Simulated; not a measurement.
The numbers below are computed, except where a source is named.
Species: Ni IV. Configuration: [Ar] 3d7.

Code: a radial shooting solver on a logarithmic mesh with Libxc functionals. Model: scalar-relativistic Kohn-Sham, PBE, spin-polarised, spherical densities, point nucleus; open shells are filled with parallel spins first.

Energy parts (eV):
total: -41314.353
kinetic: 41890.890
electron-nucleus: -98178.525
Hartree: 16668.076
exchange-correlation: -1694.794

Orbitals (lengths in bohr, moments of r in powers of bohr):
orbital  occ.  eigenvalue (eV)     <r^2>
1s down     1        -8252.229  0.003935
1s up       1        -8252.223  0.003935
2s up       1        -1022.796   0.07088
2s down     1        -1020.979   0.07070
2p up       3        -885.4151   0.05698
2p down     3        -884.0492   0.05681
3s up       1        -152.1196    0.6221
3s down     1        -148.4378    0.6261
3p up       3        -112.2183    0.6931
3p down     3        -108.6052    0.7006
3d up       5         -48.5131    0.9968
3d down     2         -45.0831     1.053
4s up       0         -33.9434     5.025
4s down     0         -32.8332     5.188
4p up       0         -25.8168     6.664
4p down     0         -24.9327     6.924

The highest occupied level is 3d down at -45.083 eV. Spin moment in Bohr magnetons: 3. The density falls to 0.001 e/bohr^3 at r = 2.68 bohr. Summed over all electrons, <r^2> = 13.01 bohr^2, which gives a Langevin (diamagnetic) susceptibility term of -10.3 x 10^-6 cm^3/mol.

Time and hardware: the calculation behind this took 0.22 s of wall time on one thread (processor not recorded).
